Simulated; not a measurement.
Reaction: CaCl2 (SMILES [Cl][Ca][Cl]) → CaCl2 (parent SMILES [Cl][Ca][Cl], triplet)
Each species at its own B3LYP-D3(BJ)/def2-TZVP minimum.

Total energies in hartree. Radicals and triplets start from unrestricted determinants; spin-orbit coupling is neglected. Cores are frozen in correlated methods (noble-gas shells, and filled d and f shells in the p block). No relativity. The spin of CaCl2 (parent SMILES [Cl][Ca][Cl], triplet) was assumed, and the state is the lowest solution found for it.

```tsv
species	HF/def2-TZVPP	CCSD(T)/def2-TZVPP	HF/def2-QZVPP	CCSD(T)/def2-QZVPP	CCSDT(Q)/def2-TZVPP
1: CaCl2 (SMILES [Cl][Ca][Cl])	-1595.97378	-1596.42596	-1596.01669	-1596.51687	-1596.42747
2: CaCl2 (parent SMILES [Cl][Ca][Cl], triplet)	-1595.83673	-1596.27709	-1595.87791	-1596.36288	-1596.27930
```

Problem. Work out the adiabatic triplet-singlet gap (electronic) in kcal/mol: take Hartree-Fock from def2-QZVPP, extrapolate the CCSD(T) correlation energy as X^-3 (X = 3, 4), and add CCSDT(Q) - CCSD(T) in def2-TZVPP. 1 hartree = 627.51 kcal/mol.

Solution. 
Species 1: correlation (64·(-0.50018) - 27·(-0.45218))/37 = -0.53521; step -0.00151; E1 = -1596.01669 + (-0.53521) + (-0.00151) = -1596.55341
Species 2: correlation (64·(-0.48497) - 27·(-0.44036))/37 = -0.51752; step -0.00221; E2 = -1595.87791 + (-0.51752) + (-0.00221) = -1596.39764
-1·E1 +1·E2 = 0.15577 hartree = 97.7 kcal/mol.
